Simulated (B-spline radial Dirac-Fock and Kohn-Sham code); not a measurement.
## The Rn atom: differential elastic cross section for electrons at 1.36 keV

Calculated with a radial atomic solver, using relativistic (Dirac) partial waves in the static field of the Dirac-Fock atom with Furness-McCarthy exchange, without polarisation or absorption potentials.

The run's input, task.json:

```json
{"items": [{
  "Z": 86,
  "q": 0,
  "cfg": [[1, 0, 2], [2, 0, 2], [2, 1, 6], [3, 0, 2], [3, 1, 6], [3, 2, 10], [4, 0, 2], [4, 1, 6], [4, 2, 10], [4, 3, 14], [5, 0, 2], [5, 1, 6], [5, 2, 10], [6, 0, 2], [6, 1, 6]],
  "A": 222,
  "rrms": 5.6915,
  "do": "elastic",
  "energies": [[1360.0, 0]],
  "theta": [5, 10, 15, 20, 25, 30, 35, 40, 45, 50, 55, 60, 65, 70, 75, 80, 85, 90, 95, 100, 105, 110, 115, 120, 125, 130, 135, 140, 145, 150, 155, 160, 165, 170, 175]
}]}
```

Launch: `python xray2_run.py task.json out`

```csv
θ (°),dσ/dΩ (a₀²/sr),Sherman function
5,85.9,0.000
10,17.8,-0.001
15,5.39,0.001
20,2.38,0.010
25,1.31,0.019
30,0.827,0.018
35,0.552,0.002
40,0.374,-0.031
45,0.258,-0.072
50,0.188,-0.097
55,0.153,-0.074
60,0.142,-0.005
65,0.142,0.073
70,0.139,0.135
75,0.124,0.181
80,0.0940,0.218
85,0.0570,0.245
90,0.0254,0.184
95,0.0129,-0.380
100,0.0277,-0.451
105,0.0681,-0.242
110,0.122,-0.134
115,0.170,-0.074
120,0.193,-0.036
125,0.179,-0.008
130,0.132,0.017
135,0.0683,0.038
140,0.0182,-0.041
145,0.0144,-0.482
150,0.0821,-0.176
155,0.229,-0.092
160,0.442,-0.057
165,0.684,-0.036
170,0.909,-0.022
175,1.07,-0.010
```

The total elastic cross section is 10.2 a₀², the first transport cross section 2.03 a₀² and the second, weighted with (3/2) sin²θ, 1.90 a₀². The mean deflection is ⟨1 − cos θ⟩ = 0.199, and 8.6 % of the collisions scatter beyond 90°.

On this grid of angles the cross section has minima near 95°, 145°, from interference among the few low partial waves with large phase shifts.
